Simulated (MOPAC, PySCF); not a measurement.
C10H8SSi, SMILES `C#Cc1c([SiH3])ccc2ccsc12`, neutral singlet in the gas phase. 

Cartesian coordinates (Å):
SMILES: C#Cc1c([SiH3])ccc2ccsc12
```xyz
20

C     -0.2279     2.7347    -2.0815
C     -0.1736     1.7564    -1.3438
C     -0.1149     0.6174    -0.4859
C     -1.2772    -0.1517    -0.2030
Si    -2.9406     0.3231    -0.9655
C     -1.1691    -1.2755     0.6559
C      0.0435    -1.6548     1.2362
C      1.2122    -0.9049     0.9695
C      2.5601    -1.0933     1.4419
C      3.4251    -0.1454     0.9538
S      2.6583     1.0186    -0.0982
C      1.1126     0.2272     0.1065
H     -0.2835     3.5956    -2.7328
H     -3.3636     1.7037    -0.5441
H     -2.8885     0.2789    -2.4681
H     -3.9611    -0.6715    -0.4808
H     -2.0717    -1.8680     0.8719
H      0.0956    -2.5320     1.8988
H      2.8636    -1.9045     2.1174
H      4.5007    -0.0542     1.1519
```
Charge 0, multiplicity 1.

All levels are single points at this geometry (PBE-D3(BJ)/def2-SVP); Pople sets use spherical d functions. Orbital energies aren't observables, and empty levels follow the basis.

```csv
level,HOMO (eV),LUMO (eV),gap (eV),dipole (D),"vertical IE, Delta-SCF (eV)"
PBE-D3(BJ)/def2-TZVP in PySCF,-5.54,-2.43,3.11,1.62,7.73
B3LYP/3-21G in PySCF,-6.07,-1.43,4.64,1.42,–
B3LYP/6-311+G** in PySCF,-6.25,-1.83,4.42,1.48,–
B3LYP/6-31G* in PySCF,-5.94,-1.43,4.51,1.54,7.64
PBE/6-31G* in PySCF,-5.27,-2.09,3.19,1.56,7.53
HF/6-31G* in PySCF,-7.98,1.98,9.97,1.61,–
HF/STO-3G in PySCF,-5.82,5.62,11.44,0.44,–
AM1 in MOPAC,-8.39,-0.52,7.88,0.21,–
PM3 in MOPAC,-8.49,-0.60,7.89,0.92,–
```
